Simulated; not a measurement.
The gradient vanishes at this geometry of ZrH4.

```xyz
5

Zr     0.0000     0.0000     0.6799
H      1.6043     0.0000    -0.1699
H      0.0000     1.6043    -0.1699
H     -1.6043     0.0000    -0.1699
H      0.0000    -1.6043    -0.1699
```
Charge 0, spin multiplicity 1.

### Question
Is this stationary point a minimum or a saddle point for MP2/def2-TZVP with def2 ECPs, restricted, no frozen orbitals? Give the evidence from the Hessian.

### Answer
Minimum. Modes (cm⁻¹): 367, 367, 495, 726, 831, 1700, 1772, 1772, 1823. Another start of this set ends 30.9 kcal/mol lower at this level (tetrahedral; that end against this one: sorted bond angles differing by up to 32°; Td).
